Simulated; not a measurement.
Results of a calculation; reference values are marked as such.
Ce+, configuration [Xe] 4f1 5d2 (the NIST ground configuration). Code: a radial shooting solver on a logarithmic mesh with Libxc functionals. Model: Dirac Kohn-Sham, PBE, spin-unpolarised, spherical densities, point nucleus; open shells are shared between the two j in proportion to 2j + 1.

Unscreened Slater integrals over Kohn-Sham orbitals (hartree). Large and small components are both included. Empty in this configuration: 6s1/2.

integral            value
F0(5d5/2,5d5/2)   0.31663
F2(5d5/2,5d5/2)   0.16070
F4(5d5/2,5d5/2)   0.10467
F0(5d5/2,5d3/2)   0.31971
F2(5d5/2,5d3/2)   0.16229
G2(5d5/2,5d3/2)   0.16224
G4(5d5/2,5d3/2)   0.10571
F0(5d5/2,4f7/2)   0.40633
F2(5d5/2,4f7/2)   0.10904
F4(5d5/2,4f7/2)  0.055536
G1(5d5/2,4f7/2)  0.064421
G3(5d5/2,4f7/2)  0.047714
G5(5d5/2,4f7/2)  0.035336
F0(5d5/2,4f5/2)   0.40693
F2(5d5/2,4f5/2)   0.10811
F4(5d5/2,4f5/2)  0.054832
G1(5d5/2,4f5/2)  0.062777
G3(5d5/2,4f5/2)  0.046752
G5(5d5/2,4f5/2)  0.034682
F0(5d5/2,6s1/2)   0.24874
G2(5d5/2,6s1/2)  0.079447
F0(5d3/2,5d3/2)   0.32288
F2(5d3/2,5d3/2)   0.16401
F0(5d3/2,4f7/2)   0.41327
F2(5d3/2,4f7/2)   0.11287
G3(5d3/2,4f7/2)  0.050031
G5(5d3/2,4f7/2)  0.037009
F0(5d3/2,4f5/2)   0.41390
F2(5d3/2,4f5/2)   0.11193
G1(5d3/2,4f5/2)  0.066184
G3(5d3/2,4f5/2)  0.049075
F0(5d3/2,6s1/2)   0.25000
G2(5d3/2,6s1/2)  0.077077
F0(4f7/2,4f7/2)   0.84084
F2(4f7/2,4f7/2)   0.38693
F4(4f7/2,4f7/2)   0.24033
F6(4f7/2,4f7/2)   0.17223
F0(4f7/2,4f5/2)   0.84535
F2(4f7/2,4f5/2)   0.38924
F4(4f7/2,4f5/2)   0.24182
G2(4f7/2,4f5/2)   0.38870
G4(4f7/2,4f5/2)   0.24150
G6(4f7/2,4f5/2)   0.17308
F0(4f7/2,6s1/2)   0.28222
G3(4f7/2,6s1/2)  0.013162
F0(4f5/2,4f5/2)   0.84992
F2(4f5/2,4f5/2)   0.39161
F4(4f5/2,4f5/2)   0.24333
F0(4f5/2,6s1/2)   0.28245
G3(4f5/2,6s1/2)  0.012887
F0(6s1/2,6s1/2)   0.21865

The run behind this took 0.22 s on one thread (processor not recorded).
